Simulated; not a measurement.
Results of a calculation; reference values are marked as such.
Species: the fermium ion Fm54+. Configuration: [Kr] 4d10.

Code: a radial shooting solver on a logarithmic mesh with Libxc functionals. Model: non-relativistic Kohn-Sham, LDA (Slater exchange, Perdew-Wang correlation), spin-unpolarised, spherical densities, point nucleus; relativity is left out, which matters for an element this heavy.

Energy parts (hartree):
total: -29196.6752
kinetic: 29192.0989
electron-nucleus: -64194.8986
Hartree: 6177.6852
exchange-correlation: -371.5607

Orbitals (lengths in bohr, moments of r in powers of bohr; <r^-3> diverges for s and p1/2; r(max) is where P^2 peaks):
| orbital | occ. | eigenvalue (hartree) | r(max) | <r^-3> |
|---|---|---|---|---|
| 1s | 2 | -4487.825 | 0.01004 | - |
| 2s | 2 | -874.5207 | 0.05421 | - |
| 2p | 6 | -851.6560 | 0.04190 | 36490 |
| 3s | 2 | -298.3235 | 0.1450 | - |
| 3p | 6 | -287.2848 | 0.1356 | 8624 |
| 3d | 10 | -266.7732 | 0.1053 | 1575 |
| 4s | 2 | -138.6218 | 0.2998 | - |
| 4p | 6 | -133.4425 | 0.2943 | 2809 |
| 4d | 10 | -124.0704 | 0.2774 | 496.8 |

The highest occupied level is 4d at -3376.1 eV. For comparison, the ionisation energy in NIST's Atomic Spectra Database is 3403 eV (theoretical). In exact Kohn-Sham theory the highest level is minus the ionisation energy, but local and semilocal functionals leave it too shallow, through self-interaction and a potential that decays too fast; potentials with the right tail come closer. The electron density at the nucleus is 7.229e+05 e/bohr^3.

The run behind this took 0.08 s (wall time) on one thread (processor not recorded).
